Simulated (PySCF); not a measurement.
# A survey of 33S NMR shifts

How the numbers were obtained: shielding tensors at PBE0/pcSseg-1 (GIAO), geometry: GFN2-xTB, in PySCF (in vacuum, fast rotation and ring inversion assumed for equivalent nuclei, one computed conformer, no relativistic terms).

Shieldings were converted by a linear fit to measured shifts: 33S (scatter 33.3 ppm rms vs sulfate, solution or neat liquid). A few per cent of atoms miss by over 2 rms, more outside the fitted compound classes.

(1) Give the 33S shifts of `CC1=C[P@@H](=S)C=C1`, `Cc1csc(C)p1`, `C[SiH2]S[Si@@H]([SiH3])CF`, `CSc1n[nH]nc1C`, `F[S@OH5](F)(F)(F)(F)F`.

(2) Order these by 33S shift, lowest first.
A. C[SiH2]SC[Si@@H](F)[SiH3]
B. CSc1cnnn1C
C. F[S@OH5](F)(F)(F)(F)F
D. FC(F)(F)c1cccc2snnc12
E. CC1=CC=C[P@H]1=S
F. CCc1pccs1

Results:

(1) 
```
                 compound            environment  δ (ppm)
      CC1=C[P@@H](=S)C=C1     sulfur bonded to P     -632
              Cc1csc(C)p1   aromatic ring sulfur        4
C[SiH2]S[Si@@H]([SiH3])CF  sulfur bonded to 2 Si     -612
            CSc1n[nH]nc1C         sulfide sulfur     -353
    F[S@OH5](F)(F)(F)(F)F   sulfur bonded to 6 F     -112
```

(2) E (-625 ppm, sulfur bonded to P), A (-532 ppm, sulfur bonded to C, Si), B (-344 ppm, sulfide sulfur), C (-112 ppm, sulfur bonded to 6 F), F (-8 ppm, aromatic ring sulfur), D (155 ppm, aromatic ring sulfur).

Time and hardware: 11 timed runs behind this (PBE0/pcSseg-1 NMR shielding; inputs of 7 to 18 atoms) took 6.8 to 70 s of wall time each (median 55 s), on one thread of various Arm Neoverse processors (where recorded). Some hosts were shared, so the times are rough.
